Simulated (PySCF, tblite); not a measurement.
Structures optimised with GFN2-xTB, isolated species. One conformer each, none proved a minimum here. Atom numbers follow the mapped SMILES.

Question: Order the C–C distances, shortest first.
A. C1–C2 in `[CH2:1]=[C:2]([CH3:3])/[CH:4]=[CH:5]/[Cl:6]` with C1–C2–C4–C5 180°
B. C4–C8 in `[CH2:1]=[CH:2][CH2:3][C@:4]1([F:5])[SiH2:6][CH:7]=[C:8]1[C:9]#[N:10]` with C1–C2–C3–C4 110°, C2–C3–C4–F5 67°
C. C3–C4 in `[N:1]#[C:2][c:3]1[cH:4][cH:5][n:6][c:7]([C:8]#[N:9])[n:10]1`

Answer: A (1.333 Å), C (1.398 Å), B (1.522 Å).

- 1.333 Å: drawn double, terminal =CH2 carbon to fully substituted alkene carbon
- 1.398 Å: aromatic, substituted aromatic carbon to aromatic CH carbon, in a 6-membered ring
- 1.522 Å: drawn single, sp3 C–F carbon to fully substituted alkene carbon, in a 4-membered ring

Question: Order these C–C–C angles, narrowest first.
A. C2–C3–C4 in `[N:1]#[C:2][c:3]1[cH:4][cH:5][n:6][c:7]([C:8]#[N:9])[n:10]1`
B. C3–C4–C8 in `[CH2:1]=[CH:2][CH2:3][C@:4]1([F:5])[SiH2:6][CH:7]=[C:8]1[C:9]#[N:10]` with C1–C2–C3–C4 110°, C2–C3–C4–F5 67°
C. C5–C6–C7 in `[O:1]=[C:2]1[CH2:3][O:4][C@@H:5]([CH2:6][CH2:7][SiH3:8])[SiH2:9]1` with O4–C5–C6–C7 -165°, C5–C6–C7–Si8 -179°, O1–C2–C3–O4 -167°, C2–C3–O4–C5 -42°, C3–O4–C5–C6 -79°, O4–C5–Si9–C2 -28°

Answer: C (111.5°), B (114.0°), A (120.1°).

All values are computed, not measured.

Cost: 4 timed runs behind this (inputs of 12 to 21 atoms) took 0.5 to 96 s of wall time each, on one thread of Arm Neoverse N1 or Arm Neoverse V2 (where recorded). Some hosts were shared with other jobs, which can slow a run.
